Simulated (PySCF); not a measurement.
Correlation energy of Cm⁷⁷⁺ (curium, charge +77)

[Ar] 3d1, 2D determinant. Computed with PySCF 2.14 in an even-tempered Gaussian basis (16 s from 27 bohr⁻², ratio 2.5; 13 p from 35 bohr⁻², ratio 2.5; 7 d from 35 bohr⁻², ratio 2.5; 4 f from 120 bohr⁻², ratio 2.7; 3 g from 180 bohr⁻², ratio 2.7), with scalar relativity by spin-free X2C-1e. Frozen: [Ne]; 9 electrons correlated; the 26 highest virtual orbitals of each spin left out.

| level | correlation energy (mhartree) |
| --- | --- |
| CCSD | -525.82 |
| (T) | -0.96 |
| CCSD(T) | -526.78 |

Diagnostics: T1 = 0.00010, D1 = 0.0002, largest double amplitude 0.017.

Is a single reference adequate?

Yes, within this model without spin-orbit coupling: T1 lies below 0.03 and no double amplitude reaches 0.07.

At this charge the one-electron X2C treatment keeps the bare 1/r₁₂, with no two-electron picture change or Breit term. The effect here is smaller than on the frozen 1s shell; and a scalar Hamiltonian misses the large spin-orbit splitting of the p shells, which matters for ns² → np² pairs.

The PySCF run behind this took 64 s (wall time) on 2 threads of Arm Neoverse V1. The host was shared with other jobs. Work shared with other runs, such as the integrals, isn't counted.
